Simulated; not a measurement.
Results of a calculation; reference values are marked as such.
Ionisation of neutral berkelium, [Rn] 5f9 7s2, to Bk+, [Rn] 5f9 7s1, under several functionals. Scalar-relativistic Kohn-Sham, spin-polarised, spherical densities, finite nucleus; open shells are filled with parallel spins first (spin-orbit coupling, left out, can overturn this in heavy ions); a radial shooting solver on a logarithmic mesh with Libxc functionals.

functional	E(Bk) (hartree)	Exc (hartree)	IE (eV)	-e(HOMO) (eV)	<r> HOMO (bohr)	IE error (eV)
MS2 meta-GGA	-32047.7355	-517.9207	6.070	1.952	1.291	-0.128
AM05	-32033.5354	-505.4367	6.080	2.070	1.291	-0.117
LDA (Slater exchange, VWN5 correlation)	-32032.7626	-504.6392	6.412	2.269	1.292	+0.214
OLYP	-32058.3784	-530.4643	5.923	2.015	1.282	-0.274
PBE	-32048.2444	-519.9693	6.139	1.988	1.295	-0.059
exchange-only LDA	-32022.3238	-494.0990	5.325	0.796	1.316	-0.873
revPBE	-32048.8335	-520.5708	6.035	1.951	1.295	-0.163

NIST Atomic Spectra Database: 6.198 eV (measured). Closest: PBE. The Delta-SCF values span 1.09 eV, the total energies 36.05 hartree. The highest occupied level is 5f. Open shells are spherical and high-spin; term and fine-structure splittings are not resolved. Spin-orbit splitting is averaged out at the scalar-relativistic level.

Cost: 14 timed runs behind this needed 0.43 to 0.58 s of wall time each (median 0.46 s), on one thread (processor not recorded).
